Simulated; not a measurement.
CH5ClOSi (`O[SiH2]CCl`). Charge 0, multiplicity 1.

Cartesian coordinates in Å:
```
O 0.181 -1.737 0.612
Si 0.525 -0.133 0.669
C -0.177 0.739 -0.843
Cl -1.936 0.399 -0.898
H -0.743 -1.967 0.495
H 2.004 -0.022 0.674
H -0.053 0.526 1.870
H 0.252 0.371 -1.776
H -0.054 1.822 -0.803
```

What are the harmonic wavenumbers in cm⁻¹ at PBE0-D4/def2-TZVP (finite differences of forces, unscaled)? (Best estimate.)

Computed: 90, 159, 257, 314, 538, 643, 707, 765, 783, 849, 913, 928, 964, 1120, 1191, 1427, 2224, 2244, 3089, 3154, 3901.

Is this a minimum?

Yes, all 21 modes are real.

Give the ideal-gas thermochemistry at 298.15 K and 1 bar (rigid rotor, harmonic oscillator; point group C1, symmetry number 1).

Zero-point energy 157.1 kJ/mol; H(298) − E = 175.2 kJ/mol; entropy 324.6 J/(mol·K), of which translation 165.9, rotation 110.2, vibration 48.5; G(298) − E = 78.4 kJ/mol. Modes under 100 cm⁻¹ are hindered rotations or soft bends, so the harmonic entropy is rough.

Rotational constants (cm⁻¹)?

0.2897, 0.08384, 0.07086.

Wall times of runs on this molecule (9 atoms): PBE0-D4/def2-TZVP relaxation, 36 s; PBE0-D4/def2-TZVP vibrational analysis, 2.3 min. They ran on 2 threads of Arm Neoverse V1. The hosts were shared, and the program was a development build.
